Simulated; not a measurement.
Results of a calculation; reference values are marked as such.
All-electron atom: Lr11+ in [Rn] 5f6 (the NIST ground configuration). Code: a radial shooting solver on a logarithmic mesh with Libxc functionals. Model: Dirac Kohn-Sham, Slater X-alpha with alpha = 0.63, spin-unpolarised, spherical densities, finite nucleus; open shells fill j = l - 1/2 first; Fermi nuclear charge, rms radius 5.95 fm (estimated from 0.836 A^(1/3) + 0.57 fm).

X-ray form factor f0, the Fourier transform of the density (f0(0) = 92):

sin(theta)/lambda (1/angstrom)  f0 (electrons)
0.05                                    91.471
0.1                                     89.930
0.15                                    87.509
0.2                                     84.399
0.25                                    80.823
0.3                                     77.003
0.4                                     69.357
0.5                                     62.451
0.6                                     56.593
0.8                                     47.514
1                                       40.717
1.25                                    34.204
1.5                                     29.119
2                                       21.491

The run behind this took 0.16 s (wall time) on one thread (processor not recorded).
